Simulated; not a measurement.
Sc4+, 17 electrons, occupied as [Ne] 3s2 3p5 (the NIST ground configuration).

Calculated with a radial shooting solver on a logarithmic mesh with Libxc functionals: scalar-relativistic Kohn-Sham, PBEsol, spin-polarised, spherical densities, finite nucleus; open shells are filled with parallel spins first; Fermi nuclear charge, rms radius 3.5459 fm.

Energy parts (eV):
part                      energy
total                 -20648.413
kinetic                20805.924
electron-nucleus      -48165.464
Hartree                 7702.723
exchange-correlation    -991.596

Orbitals (lengths in bohr, moments of r in powers of bohr; r(max) is where P^2 peaks; r(90%) holds 90 % of the orbital's charge):
orbital  occ.  eigenvalue (eV)  r(90%)   r(max)
1s up       1        -4448.615   0.131  0.04785
1s down     1        -4448.240   0.131  0.04784
2s up       1        -530.0481   0.534   0.2837
2s down     1        -529.7207   0.534   0.2838
2p up       3        -444.5100   0.506   0.2322
2p down     3        -444.0528   0.506   0.2323
3s up       1        -106.2151    1.53   0.9101
3s down     1        -104.6506    1.53   0.9106
3p up       3         -83.9935    1.65   0.9387
3p down     2         -82.4873    1.65   0.9399
3d up       0         -50.5702    1.94   0.9453
3d down     0         -49.2698    1.97   0.9481
4s up       0         -35.7399    3.53    2.314
4s down     0         -35.3236    3.56    2.328

The highest occupied level is 3p down at -82.487 eV. The density falls to 0.001 e/bohr^3 at r = 2.59 bohr.

The run behind this took 0.16 s of wall time on one thread (processor not recorded).
